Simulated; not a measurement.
Reactions of C5H12S (`CCC(C)CS`).

Calculated with an electronic-structure code (gas phase, PBE0-D4/def2-TZVP geometries, no zero-point term in ΔE). CBS: MP2 limit from def2 TZ/QZ plus the TZ coupled-cluster correction, frozen cores. This one scheme is used for every species. DFT in def2-TZVPP. Elements past krypton have def2 core potentials. For Ga, In, Sn outer-core shells are correlated without core-valence functions, which leaves a few kJ/mol of doubt a bond. Scalar relativity is left out up to krypton. Each species was taken in one conformer, which may not be the lowest.

| reaction | B2PLYP (kJ/mol) |
| --- | --- |
| `CCC(C)CS` → `CCC(C)(C)S` | -6 |
| `CCC(C)CS` + `CN[SiH](N)F` → `CN(C)[SiH](N)F` + `CCCCS` | 26 |
| `CCC(C)CS` + `O[SiH](O)S` → `CO[SiH](O)S` + `CCCCS` | 50 |
| `CCC(C)CS` + `[OH][GaH2]` → `CC[O][GaH2]` + `CCCS` | 48 |
| `CCC(C)CS` + `[NH2][In]([NH2])[OH]` → `C[O][In]([NH2])[NH2]` + `CC(C)CS` | 55 |
| `CCC(C)CS` + `CCN` → `CCNCS` + `CCCC` | 21 |
| `CCC(C)CS` + `BN=CO` → `B/N=C\OCC` + `CCCS` | 40 |
| `CCC(C)CS` + `O=CO` → `CCC(C)C(=O)O` + CH₃SH | -26 |
| `CCC(C)CS` + `CCS` → `CCSCS` + `CCCC` | 10 |
| `CCC(C)CS` + `N[CH2][SnH3]` → `CN[CH2][SnH3]` + `CC(C)CS` | 19 |

Question: Give the CCSD(T)/CBS values in the same order. (Estimate.)

Answer: the program gave: -11, 32, 60, 57, 62, 29, 50, -24, 15, 23 kJ/mol.

Largest T1 diagnostic: 0.016, for `O=CO`.

Wall-clock times of runs on species here (5 to 18 atoms): PBE0-D4/def2-TZVPP single point (25 runs), 0.35 to 17 s each on 2 to 4 threads, plus one NVIDIA H100 GPU for 5 of the runs; PBE0-D4/def2-TZVP vibrational analysis (14 runs), 7.5 s to 7.2 min each on 2 to 4 threads. They ran on various AMD EPYC, Arm Neoverse and Intel Xeon processors (where recorded). Some hosts and some GPUs were shared, so the times are rough. The program was a development build.
